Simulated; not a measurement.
Consider the formal exchange of groups at the Si–N bond: `C=C[SiH](N)Cl` + `C#C[SiH](C)Cl` → `C=C[Si@H](Cl)C#C[Si@H](C)Cl` + NH₃.

Calculated with an electronic-structure code (gas phase, PBE0-D4/def2-TZVP geometries, no zero-point term in ΔE). CCSD(T)/CBS is the MP2 limit (def2-TZVPP, def2-QZVPP) plus CCSD(T) − MP2 in def2-TZVPP, frozen cores. This one scheme is used for every species. DFT in def2-TZVPP. One conformer a species, not always the lowest.

CCSD(T)/CBS gives +0.27 eV.

Problem. Another level gave +0.24 eV. Which?
A. CAM-B3LYP/def2-TZVPP
B. PBE0-D4/def2-TZVPP
C. BHLYP-D4/def2-TZVPP
D. revPBE/def2-TZVPP

Solution. B. PBE0-D4 0.24, BHLYP-D4 0.30, CAM-B3LYP 0.34, revPBE 0.19 eV.

Largest T1 diagnostic among the species: 0.011.

From PBE to PBE0 (25 % exact exchange), in def2-TZVPP and without D4, ΔE moves by +0.04 eV. In def2-TZVPP, CCSD(T) changes the Hartree–Fock value by −0.10 eV (the triples alone add −0.03 eV) and MP2 changes it by −0.12 eV. Leaving LDA and LC-ωPBE aside and taking each functional with its dispersion term where it has one, the values, not all of them listed here, spread over 0.12 eV, from revPBE-D4 to CAM-B3LYP-D4. LDA lies +0.11 eV from PBE without D4.

CCSD(T)/CBS has its own doubt, a few kJ/mol and more with outer-core shells, so smaller differences from it don't rank the levels.

Wall times of runs on species here (4 to 17 atoms): LC-wPBE/def2-TZVPP single point (2 runs), 0.75 to 2.6 s each on 2 threads, plus one NVIDIA H100 GPU for one of the runs; PBE0-D4/def2-TZVP vibrational analysis (3 runs), 7.5 s to 2.9 min each on 2 to 4 threads. The processor was AMD EPYC 7R13 (where recorded). Some hosts and some GPUs were shared with other jobs. The program was a development build.
